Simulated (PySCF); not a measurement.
Isomers of C5H14Ge, mass 148.031 u with the commonest isotopes. Level of theory: PySCF 2.14.0, PBE0-D3(BJ)/def2-SVP geometry optimisation, gas phase. One conformer each, none proved a minimum here; rigid rotors.

**Question.** Order these by rotational constant C, largest first.
A. `[H][Ge]([H])([CH3])[CH2]CCC` (GeH2Me(nBu))
B. GeEtMe3, `C[CH2][Ge]([CH3])([CH3])[CH3]`
C. GeH2Me(tBu), `[C](C)([GeH2][CH3])(C)C`

**Answer.** B (1714 MHz), C (1458 MHz), A (766.6 MHz).

**Question.** Order these by radius of gyration √(Σ m r²/M), largest first.
A. GeH2Me(tBu), `[H][Ge]([H])([CH3])[C](C)(C)C`
B. GeH2Me(nBu), `CCC[CH2][GeH2][CH3]`
C. `C[CH2][Ge]([CH3])([CH3])[CH3]` (GeEtMe3)

**Answer.** B (2.142 Å), A (1.658 Å), C (1.611 Å).

**Question.** Order these by rotational constant B, largest first.
A. GeH2Me(tBu) (`[H][Ge]([H])([CH3])[C](C)(C)C`)
B. GeH2Me(nBu), `[H][Ge]([H])([CH3])[CH2]CCC`
C. GeEtMe3, `C[CH2][Ge]([CH3])([CH3])[CH3]`

**Answer.** C (1716 MHz), A (1613 MHz), B (817.1 MHz).

| SMILES | point group | Ia (u·Å²) | Ib (u·Å²) | Ic (u·Å²) | κ | μa (D) | μb (D) | μc (D) |
| --- | --- | --- | --- | --- | --- | --- | --- | --- |
| [H][Ge]([H])([CH3])[CH2]CCC | C1 | 80.58 | 618.50 | 659.27 | -0.98 | 0.26 | 0.65 | 0.28 |
| C[CH2][Ge]([CH3])([CH3])[CH3] | – | 178.74 | 294.46 | 294.80 | -1.00 | 0.01 | 0.05 | 0.01 |
| [H][Ge]([H])([CH3])[C](C)(C)C | near Cs | 153.68 | 313.26 | 346.54 | -0.83 | 0.23 | 0.68 | 0.00 |

Cost: 3 timed runs behind this (PBE0-D3(BJ)/def2-SVP geometry optimisation; inputs of 20 atoms) took 96 s to 3.7 min of wall time each, on one thread of various AMD EPYC and Intel Xeon processors. The hosts were shared with other jobs, which can slow a run.
